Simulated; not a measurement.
The numbers below are computed, except where a source is named.
All-electron atom: Db III in [Rn] 5f14 7s1 7d2 (not the ground configuration).

Code: a radial shooting solver on a logarithmic mesh with Libxc functionals. Model: Dirac Kohn-Sham, PBEsol, spin-unpolarised, spherical densities, finite nucleus; open shells are shared between the two j in proportion to 2j + 1; Fermi nuclear charge, rms radius 5.96 fm (estimated from 0.836 A^(1/3) + 0.57 fm).

Energy parts (Ry):
total: -79416.2582
kinetic: 106200.0447
electron-nucleus: -213133.4478
Hartree: 28731.1797
exchange-correlation: -1214.0349

Orbitals (lengths in bohr, moments of r in powers of bohr; r(max) is where P^2 peaks):
| orbital | occ. | eigenvalue (Ry) | <r> | r(max) |
|---|---|---|---|---|
| 1s1/2 | 2 | -11837.36 | 0.01107 | 0.006221 |
| 2s1/2 | 2 | -2334.023 | 0.04548 | 0.03912 |
| 2p1/2 | 2 | -2266.577 | 0.03593 | 0.02654 |
| 2p3/2 | 4 | -1710.372 | 0.04810 | 0.03735 |
| 3s1/2 | 2 | -614.7581 | 0.1195 | 0.1116 |
| 3p1/2 | 2 | -582.5931 | 0.1111 | 0.1021 |
| 3p3/2 | 4 | -450.1211 | 0.1328 | 0.1233 |
| 3d3/2 | 4 | -399.6115 | 0.1136 | 0.09369 |
| 3d5/2 | 6 | -375.2204 | 0.1197 | 0.09903 |
| 4s1/2 | 2 | -170.0365 | 0.2571 | 0.2471 |
| 4p1/2 | 2 | -154.7079 | 0.2532 | 0.2417 |
| 4p3/2 | 4 | -117.9636 | 0.2938 | 0.2810 |
| 4d3/2 | 4 | -93.90505 | 0.2862 | 0.2672 |
| 4d5/2 | 6 | -87.59262 | 0.2975 | 0.2777 |
| 4f5/2 | 6 | -55.89560 | 0.2782 | 0.2295 |
| 4f7/2 | 8 | -54.09271 | 0.2835 | 0.2339 |
| 5s1/2 | 2 | -42.36533 | 0.5161 | 0.4975 |
| 5p1/2 | 2 | -35.79961 | 0.5283 | 0.5049 |
| 5p3/2 | 4 | -25.84696 | 0.6120 | 0.5815 |
| 5d3/2 | 4 | -16.26013 | 0.6599 | 0.6089 |
| 5d5/2 | 6 | -14.81071 | 0.6873 | 0.6320 |
| 5f5/2 | 6 | -3.98448 | 0.8813 | 0.7160 |
| 5f7/2 | 8 | -3.73730 | 0.9057 | 0.7311 |
| 6s1/2 | 2 | -8.26653 | 1.109 | 1.024 |
| 6p1/2 | 2 | -6.16221 | 1.208 | 1.094 |
| 6p3/2 | 4 | -4.43259 | 1.446 | 1.299 |
| 7s1/2 | 1 | -1.99672 | 2.574 | 2.339 |
| 7d3/2 | 0.8 | -0.72520 | 4.768 | 4.475 |
| 7d5/2 | 1.2 | -0.70058 | 4.899 | 4.625 |

The highest occupied level is 7d5/2 at -9.532 eV. The density falls to 0.001 e/bohr^3 at r = 5.75 bohr. The electron density at the nucleus is 1.875e+07 e/bohr^3.

The calculation behind this took 0.28 s on one thread (processor not recorded).
